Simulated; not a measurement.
All-electron atom: the chromium ion Cr+ in [Ar] 3d5 (the NIST ground configuration).

All-electron calculation, scalar-relativistic Kohn-Sham, PBEsol, spin-unpolarised, spherical densities, finite nucleus; Fermi nuclear charge, rms radius 3.6452 fm. Program: a radial shooting solver on a logarithmic mesh with Libxc functionals.

Energy parts (Ry):
total: -2098.39519
kinetic: 2119.38420
electron-nucleus: -4998.55562
Hartree: 875.56611
exchange-correlation: -94.78987

Orbitals (lengths in bohr, moments of r in powers of bohr; <r^-3> diverges for s and p1/2; r(max) is where P^2 peaks; r(90%) holds 90 % of the orbital's charge):
\begin{tabular}{lrrrrrr}
orbital & occ. & eigenvalue (Ry) & r(max) & <r^-3> & r(90%) & <1/r> \\ \hline
1s & 2 & -432.2683 & 0.04164 & - & 0.114 & 23.86 \\
2s & 2 & -49.46829 & 0.2437 & - & 0.455 & 5.047 \\
2p & 6 & -41.67575 & 0.1977 & 361.5 & 0.427 & 4.950 \\
3s & 2 & -5.93270 & 0.7776 & - & 1.36 & 1.562 \\
3p & 6 & -3.84596 & 0.7991 & 42.68 & 1.50 & 1.421 \\
3d & 5 & -0.72352 & 0.8418 & 2.933 & 2.54 & 0.9928 \\
\end{tabular}

The highest occupied level is 3d at -9.844 eV. For comparison, the ionisation energy in NIST's Atomic Spectra Database is 16.486 eV (measured). In exact Kohn-Sham theory the highest level is minus the ionisation energy, but local and semilocal functionals leave it too shallow, through self-interaction and a potential that decays too fast; potentials with the right tail come closer. The density falls to 0.001 e/bohr^3 at r = 3.62 bohr. The electron density at the nucleus is 1.148e+04 e/bohr^3 (large components only).

Beside tabulated values, note that spin-unpolarised runs miss the spin-polarisation part of the exchange energy of open shells.

Run time: the calculation behind this took 0.1 s on one thread (processor not recorded).
